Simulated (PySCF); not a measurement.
Isomers of C2H2N2. All species are isolated molecules in the gas phase. Strings in code marks are SMILES.

The dipole moment from two functionals at the same geometries (B3LYP-D3(BJ)/def2-TZVP), both in PySCF: PBE-D3(BJ)/def2-TZVP and B3LYP-D3(BJ)/def2-TZVP. B3LYP has the VWN-RPA correlation part, as in Gaussian. 

```
species           PBE-D3(BJ)/def2-TZVP (D)  B3LYP-D3(BJ)/def2-TZVP (D)
----------------  ------------------------  --------------------------
`C=NC#N`                              4.31                        4.52
`C(=C=N)=N`                           0.00                        0.00
`c1(/nc1)=N\[H]`                      3.82                        4.01
```

Over these rows, drawn at random from the members with no instability flagged (it was tested for open shells, ions and some series alone), PBE minus B3LYP-D3(BJ): mean -0.13 D, from -0.21 D to 0.00 D.
